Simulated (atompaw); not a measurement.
Pseudopotential generation for aluminium (Al): PAW (atompaw), PBEsol, scalar-relativistic.

Al, PAW, made with atompaw 4.2.0.5 (PBEsol, scalar-relativistic). Core [Ne], reference 3s2 3p1. Waves: 3s (bound); 3s channel at 0.4 Ry; 3p (bound); 3p channel at 0.4 Ry; 3d channel at 0.4 Ry. Local part: bessel scheme, radius 1.95 bohr. Core correction: smooth core density matched at 1.50 bohr. Augmentation charge: sinc compensation charge, radius 2.60 bohr; PAW radius 2.75 bohr; waves and projectors: bloechl.

Task: Does the generator finish with these settings?

Result: No. atompaw 4.2.0.5 stopped with "atompaw: terminating projector 1000": the iteration for the Blöchl projector did not settle.

Run time: the atompaw run behind this lasted 2.1 s of wall time on one thread (processor not recorded).
